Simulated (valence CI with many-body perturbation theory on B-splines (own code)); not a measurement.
The numbers below are computed, except where a source is named.
**Energy levels of Rf⁹⁸⁺**

Method: valence CI with perturbative core correlation (CI+MBPT): four valence electrons over a frozen Dirac-Fock core [He], a basis of 11 s, 11 p, 10 d, 8 f, 5 g, 2 h functions for each j, with the one-electron correlation potential Σ1 (screened to all orders), the two-electron term Σ2, the three-electron term Σ3, Breit, model QED; selected single and double excitations, second order for the rest, scaled by the run's own slope (own B-spline code, finite nucleus).

No measured spectrum was set against this ion. As an estimate, large intervals hold to a few tenths of a per cent, small ones and those within an open d or f shell to about a per cent. Among the levels kept, up to 1200 cm⁻¹ of a level comes from second order outside the variational space, and about a tenth of that is noise between levels of different J, which matters for small intervals.

Levels 1 to 45 of 160, with energies above the lowest level, (2s^2 2p1/2^2) J=0. "Leading %" is the weight of the configuration and term that name the level; weights of strongly mixed levels are sums over their largest components and can fall short, so below about 35 % the name and the second component can differ from the true leading terms, or belong to a minority configuration. In the jj column 3d3/2^4 stands for four electrons in 3d with j = 3/2.

```
No.  Configuration  Term  J  E (Ry)  Leading %                Leading jj      g
  1         2s²2p²    ³P  0     0.0         67      2s^2 2p1/2^2 (100 %)       
  2         2s²2p²    ³P  1   548.9        100  2s^2 2p1/2 2p3/2 (100 %)  1.437
  3         2s²2p²    ¹D  2   549.8         66  2s^2 2p1/2 2p3/2 (100 %)  1.084
  4          2s2p³   ³P°  2   588.2         50  2s 2p1/2^2 2p3/2 (100 %)  1.426
  5          2s2p³   ¹P°  1   599.0         32  2s 2p1/2^2 2p3/2 (100 %)  1.096
  6         2s²2p²    ³P  2  1105.0         66       2s^2 2p3/2^2 (99 %)  1.257
  7         2s²2p²    ¹S  0  1112.9         67       2s^2 2p3/2^2 (99 %)       
  8          2s2p³   ⁵S°  2  1135.1         51  2s 2p1/2 2p3/2^2 (100 %)  1.512
  9          2s2p³   ³D°  3  1138.1        100  2s 2p1/2 2p3/2^2 (100 %)  1.246
 10          2s2p³   ³P°  0  1147.8        100  2s 2p1/2 2p3/2^2 (100 %)       
 11          2s2p³   ¹D°  2  1150.4         74  2s 2p1/2 2p3/2^2 (100 %)  1.000
 12          2s2p³   ³S°  1  1150.4         54  2s 2p1/2 2p3/2^2 (100 %)  1.276
 13          2s2p³   ³P°  1  1150.9         65  2s 2p1/2 2p3/2^2 (100 %)  1.223
 14            2p⁴    ³P  2  1192.0         67    2p1/2^2 2p3/2^2 (99 %)  1.262
 15            2p⁴    ¹S  0  1200.0         66    2p1/2^2 2p3/2^2 (99 %)       
 16          2s2p³   ³P°  2  1699.0         50        2s 2p3/2^3 (100 %)  1.409
 17          2s2p³   ¹P°  1  1709.7         34        2s 2p3/2^3 (100 %)  1.107
 18            2p⁴    ³P  1  1745.2        100     2p1/2 2p3/2^3 (100 %)  1.437
 19            2p⁴    ¹D  2  1746.1         67     2p1/2 2p3/2^3 (100 %)  1.080
 20        2s²2p3s   ³P°  0  1806.6        100     2s^2 2p1/2 3s (100 %)       
 21        2s²2p3s   ³P°  1  1806.8         67     2s^2 2p1/2 3s (100 %)  1.253
 22        2s²2p3p    ³D  1  1817.4         74  2s^2 2p1/2 3p1/2 (100 %)  0.585
 23        2s²2p3p    ³P  0  1824.7         66   2s^2 2p1/2 3p1/2 (99 %)       
 24        2s2p²3s    ⁵P  1  1843.8         38     2s 2p1/2^2 3s (100 %)  1.933
 25        2s2p²3s    ³P  0  1849.3         66      2s 2p1/2^2 3s (99 %)       
 26        2s2p²3p   ³P°  1  1855.9         33  2s 2p1/2^2 3p1/2 (100 %)  1.265
 27        2s2p²3p   ³P°  0  1856.3         55  2s 2p1/2^2 3p1/2 (100 %)       
 28        2s²2p3p    ³D  2  1982.6         51  2s^2 2p1/2 3p3/2 (100 %)  1.114
 29        2s²2p3p    ³P  1  1982.8         50  2s^2 2p1/2 3p3/2 (100 %)  1.489
 30        2s²2p3d   ³F°  2  1989.9         75  2s^2 2p1/2 3d3/2 (100 %)  0.712
 31        2s²2p3d   ³D°  1  1992.0         50  2s^2 2p1/2 3d3/2 (100 %)  0.821
 32        2s2p²3p   ³P°  2  2019.8         37   2s 2p1/2^2 3p3/2 (97 %)  1.449
 33        2s2p²3p   ³D°  1  2021.0         29  2s 2p1/2^2 3p3/2 (100 %)  1.148
 34        2s²2p3d   ³F°  3  2026.9         45  2s^2 2p1/2 3d5/2 (100 %)  1.067
 35        2s²2p3d   ³P°  2  2026.9         47   2s^2 2p1/2 3d5/2 (97 %)  1.279
 36        2s2p²3d    ³D  1  2027.5         49  2s 2p1/2^2 3d3/2 (100 %)  0.480
 37        2s2p²3d    ³D  2  2027.7         30  2s 2p1/2^2 3d3/2 (100 %)  1.057
 38        2s2p²3d    ³D  3  2063.4         40  2s 2p1/2^2 3d5/2 (100 %)  1.294
 39        2s2p²3d    ³D  2  2065.1         27  2s 2p1/2^2 3d5/2 (100 %)  1.043
 40            2p⁴    ³P  0  2307.0         66           2p3/2^4 (100 %)       
 41        2s²2p3s   ³P°  2  2365.5         99      2s^2 2p3/2 3s (99 %)  1.433
 42        2s²2p3s   ¹P°  1  2366.7         66      2s^2 2p3/2 3s (99 %)  1.084
 43        2s²2p3p    ³D  2  2379.0         48   2s^2 2p3/2 3p1/2 (98 %)  1.102
 44        2s²2p3p    ³P  1  2379.1         49   2s^2 2p3/2 3p1/2 (97 %)  1.416
 45        2s2p²3s    ⁵P  2  2391.5         83  2s 2p1/2 2p3/2 3s (99 %)  1.679
```

The ionisation energy to 2s²2p ²P°1/2 of the next ion comes out as 42658 eV (NIST: 42700 ± 500 eV (theoretical)). All 160 levels together are meant to be complete up to 2685.1 Ry.

Cost: the calculation behind this took 1.7 min of wall time on one thread of AMD EPYC 7R43 (Zen 3). The host was shared, so the time is rough.
